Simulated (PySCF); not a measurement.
C₄H₁₆Ga₂N₂, singlet, geometry from GFN2-xTB (such geometries of metal compounds can be far from the true shape); DF-PBE0/6-31G (PySCF).

PySCF was given this input:
```python
from pyscf import gto, scf, dft

mol = gto.Mole()
mol.atom = '''
    Ga    1.486028   -0.028705    0.002777
    Ga   -1.486028    0.028705   -0.002524
    N     0.027352    1.416683    0.007222
    H     0.040769    2.036521   -0.802356
    H     0.037680    2.026794    0.824221
    C     2.296785   -0.045273    1.857295
    H     2.907179   -0.936295    2.029147
    H     1.508381   -0.030417    2.616204
    H     2.941128    0.821343    2.030009
    C     2.286083   -0.043247   -1.856313
    H     2.895255   -0.934106   -2.033101
    H     2.929206    0.823596   -2.032240
    H     1.492823   -0.027556   -2.610200
    N    -0.027376   -1.416689    0.005834
    H    -0.037889   -2.035789   -0.804351
    H    -0.040631   -2.027544    0.822234
    C    -2.303427    0.043586    1.849091
    H    -2.948384   -0.823187    2.018705
    H    -2.914435    0.934451    2.019566
    H    -1.517749    0.028037    2.610807
    C    -2.279415    0.044941   -1.864455
    H    -2.921901   -0.821740   -2.043475
    H    -1.483458    0.029935   -2.615508
    H    -2.887951    0.935962   -2.042614
'''
mol.basis = '6-31g'
mol.charge = 0
mol.spin = 0
mol.verbose = 4
mol.build()

mf = dft.RKS(mol)
mf.xc = 'pbe0'
mf = mf.density_fit(auxbasis='def2-universal-jkfit')
mf.kernel()
mf.analyze()
```

**Question.** Predict the main parts of the log of this PySCF run.

**Answer.** 
```
PySCF version 2.14.0

[INPUT] verbose = 4
[INPUT] num. atoms = 24
[INPUT] num. electrons = 116
[INPUT] charge = 0
[INPUT] spin (= nelec alpha-beta = 2S) = 0
[INPUT] symmetry False subgroup None
[INPUT] Mole.unit = angstrom
[INPUT] Symbol           X                Y                Z      unit          X                Y                Z       unit  Magmom
[...]
nuclear repulsion = 1070.62785641592
number of shells = 84
number of NR pGTOs = 376
number of NR cGTOs = 140
basis = 6-31g
ecp = {}

******** <class 'pyscf.df.df_jk.DFRKS'> ********
method = DFRKS
initial guess = minao
damping factor = 0
level_shift factor = 0
DIIS = <class 'pyscf.scf.diis.CDIIS'>
diis_start_cycle = 1
diis_space = 8
diis_damp = 0
SCF conv_tol = 1e-09
SCF conv_tol_grad = None
SCF max_cycles = 50
direct_scf = False
XC library pyscf.dft.libxc version 7.1.2
    S. Lehtola, C. Steigemann, M. J. T. Oliveira, and M. A. L. Marques,  SoftwareX 7, 1–5 (2018)
XC functionals = pbe0
    C. Adamo and V. Barone,  J. Chem. Phys. 110, 6158 (1999)
    M. Ernzerhof and G. E. Scuseria,  J. Chem. Phys. 110, 5029 (1999)
radial grids:
    Treutler-Ahlrichs [JCP 102, 346 (1995); DOI:10.1063/1.469408] (M4) radial grids

becke partition: Becke, JCP 88, 2547 (1988); DOI:10.1063/1.454033
pruning grids: <function nwchem_prune>
grids dens level: 3
symmetrized grids: False
atomic radii adjust function: <function treutler_atomic_radii_adjust>
small_rho_cutoff = 0
Set gradient conv threshold to 3.16228e-05
Initial guess from minao.
tot grids = 283016
******** <class 'pyscf.df.df.DF'> ********
auxbasis = def2-universal-jkfit
init E= -4118.7823074566
[...]
cycle= 1 E= -4119.70044100447  delta_E= -0.918  |g|= 0.76  |ddm|= 4.31
[...]
cycle= 2 E= -4119.65298644921  delta_E= 0.0475  |g|= 0.879  |ddm|=  1.6
[...]
cycle= 3 E= -4119.84535271318  delta_E= -0.192  |g|= 0.0728  |ddm|= 0.891
[...]
cycle= 4 E= -4119.8463820855  delta_E= -0.00103  |g|= 0.0237  |ddm|= 0.0884
[...]
cycle= 5 E= -4119.84652050478  delta_E= -0.000138  |g|= 0.00485  |ddm|= 0.027
[...]
cycle= 6 E= -4119.84652423853  delta_E= -3.73e-06  |g|= 0.00154  |ddm|= 0.00689
[...]
cycle= 7 E= -4119.84652454685  delta_E= -3.08e-07  |g|= 0.000147  |ddm|= 0.00121
[...]
cycle= 8 E= -4119.84652455635  delta_E= -9.5e-09  |g|= 2.22e-05  |ddm|= 0.000499
[...]
cycle= 9 E= -4119.84652455655  delta_E= -2e-10  |g|= 2.4e-06  |ddm|= 4.65e-05
[...]
Extra cycle  E= -4119.84652455655  delta_E= -5.46e-12  |g|= 1.66e-06  |ddm|= 6.3e-06
converged SCF energy = -4119.84652455655
**** SCF Summaries ****
Total Energy =                       -4119.846524556551230
Nuclear Repulsion Energy =            1070.627856415917904
One-electron Energy =                -7872.879873288225099
Two-electron Energy =                 2682.405492315756419
Two-electron Coulomb Energy =         2873.427116652497261
DFT Exchange-Correlation Energy =     -191.021624336740814
HOMO-LUMO gap [eV] =                     7.698894643897004
**** MO energy ****
[...]
 ** Mulliken pop on meta-lowdin orthogonal AOs  **
 ** Mulliken pop  **
 ** Mulliken atomic charges  **
charge of    0Ga =      0.57870
charge of    1Ga =      0.57870
charge of    2N =     -0.58228
charge of    3H =      0.22368
charge of    4H =      0.22362
charge of    5C =     -0.56291
charge of    6H =      0.11505
charge of    7H =      0.11086
charge of    8H =      0.11506
charge of    9C =     -0.56285
charge of   10H =      0.11505
charge of   11H =      0.11505
charge of   12H =      0.11097
charge of   13N =     -0.58228
charge of   14H =      0.22368
charge of   15H =      0.22362
charge of   16C =     -0.56291
charge of   17H =      0.11506
charge of   18H =      0.11505
charge of   19H =      0.11086
charge of   20C =     -0.56285
charge of   21H =      0.11505
charge of   22H =      0.11097
charge of   23H =      0.11505
Dipole moment(X, Y, Z, Debye): -0.00003, -0.00001,  0.01616
```
